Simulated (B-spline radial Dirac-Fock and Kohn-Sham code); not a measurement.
Relativistic shifts of the levels of Hs¹⁰⁺

System: Hs¹⁰⁺ in the configuration [Rn] 5f12 (tabulated as the ground configuration, which this calculation does not bear out).

Both columns are ΔSCF binding energies of the configuration average from an atomic code on a B-spline grid: non-relativistic Hartree-Fock with a point nucleus, and Dirac-Fock with a finite nucleus and the Coulomb interaction alone, averaged over the two j levels with weights 2j+1.

```
shell  Hartree-Fock (eV)  Dirac-Fock (eV)  shift (eV)  shift (%)
   1s           141035.4         174523.5   +33488.12     +23.74
   2s            25577.3          35143.0    +9565.74     +37.40
   2p            24852.9          28208.1    +3355.22     +13.50
   3s             6993.1           9516.3    +2523.22     +36.08
   3p             6627.5           7606.5     +978.96     +14.77
   3d             5951.2           5918.9      -32.32      -0.54
   4s             2085.0           2819.3     +734.27     +35.22
   4p             1905.4           2183.1     +277.72     +14.58
   4d             1570.5           1557.7      -12.86      -0.82
   5s              632.0            837.1     +205.13     +32.46
   5p              552.9            623.0      +70.14     +12.69
   5d              409.1            399.5       -9.62      -2.35
   5f              227.6            207.3      -20.29      -8.91
   6s              217.7            268.0      +50.29     +23.10
   6p              186.4            201.3      +14.84      +7.96
```

Relativity binds 1s, 2s, 2p, 3s, 3p, 4s, 4p, 5s, 5p, 6s, 6p more strongly, among those listed most of all 2s in relative terms, and 3d, 4d, 5d, 5f more weakly, because the contracted s and p shells screen the nucleus better.
